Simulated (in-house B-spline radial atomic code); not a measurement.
Response and correlation of the thorium ion Th²⁶⁺

Closed shell [Kr] 4d10 4f14 5s2 (5p1/2)2. Computed with an all-electron radial atomic-structure program (B-spline basis): Dirac-Hartree-Fock, relativistic RPA (time-dependent Dirac-Hartree-Fock) for the response and second-order many-body perturbation theory for correlation, no-pair Dirac-Coulomb Hamiltonian, finite nucleus.

The shells are closed in jj coupling only; the real ground state mixes other jj configurations.

Command:
```bash
python run_mb.py task.json out
```
Settings (nuclear radius in fm, box in bohr, cutoff in hartree; a minus after a letter marks j = l - 1/2):
```
basis_form          2
Z                   90
core_configuration  [Kr] 4d10 4f14 5s2 5p-2
rms_radius          5.7848
mass_number         232
speed_of_light      137.036
box_radius          3.222
lmax                7
intervals           57
virtual_cutoff      202500.0
```

Cost of the run: 9 s on 1 thread of AMD EPYC 9R45 (shared host).

```tsv
multipole (bohr³, bohr⁵, bohr⁷)	uncoupled	coupled RPA
dipole	0.17061	0.15556
quadrupole	0.071682	?
octupole	0.025529	0.02785
```

(1) What is the coupled quadrupole polarisability?

(2) Which subshells carry the dipole polarisability?

(3) What does the dipole shielding factor come to?

Dipole polarisability at imaginary frequency:

| u (Eh) | α(iu) (bohr³) |
| --- | --- |
| 0 | 0.1556 |
| 2.81 | 0.1307 |
| 7.01 | 0.08064 |
| 14 | 0.04502 |
| 21 | 0.03041 |
| 28.1 | 0.02217 |
| 42.1 | 0.01344 |
| 56.1 | 0.009013 |
| 70.1 | 0.006465 |
| 98.2 | 0.003796 |
| 140 | 0.002105 |
| 210 | 0.001042 |
| 281 | 0.0006179 |
| 421 | 0.0002929 |
| 701 | 0.0001109 |
| 1400 | 2.873e-05 |

(4) What dispersion coefficients follow for two such ions (the dispersion part alone)?

Lowest J = 1 odd-parity excitations:

| energy (eV) | oscillator strength | leading channel | weight |
| --- | --- | --- | --- |
| 127.24 | 0.95 | 5s1/2 → p3/2 | 0.966 |
| 164.32 | 2.58 | 5p1/2 → d3/2 | 0.976 |
| 304.62 | 0.224 | 5p1/2 → s1/2 | 0.998 |
| 333.69 | 0.104 | 4f5/2 → d3/2 | 0.863 |
| 341.29 | 0.748 | 4f7/2 → d5/2 | 0.828 |
| 349.08 | 0.0868 | 4f5/2 → d5/2 | 0.952 |
| 397.03 | 0.153 | 5s1/2 → p1/2 | 0.941 |
| 410.9 | 0.00114 | 5p1/2 → d3/2 | 0.94 |

Second-order correlation energy by the highest angular momentum of the excited pair (hartree): s -0.03596, p -0.2991, d -0.7631, f -1.304, g -1.274, h -0.4546, i -0.2094, k -0.105.

(5) What is the second-order correlation energy at the partial-wave limit?

## Answers

(1) 0.08419 atomic units, +17 % against the uncoupled value.

(2) 5s1/2 44.5 %, 5p1/2 38.0 %, 4f7/2 8.4 %.

(3) The dipole shielding factor is 0.710, against the exact N/Z = 64/90 = 0.711 of the non-relativistic theorem.

(4) C6 = (3/π)∫α(iu)²du = 0.1475 hartree·bohr⁶ and C8 = 0.3335 hartree·bohr⁸.

(5) The listed waves sum to -4.4453 hartree; extrapolating the increments as (l + 1/2)⁻⁴ gives -4.6599 hartree, -1.98 eV per electron.
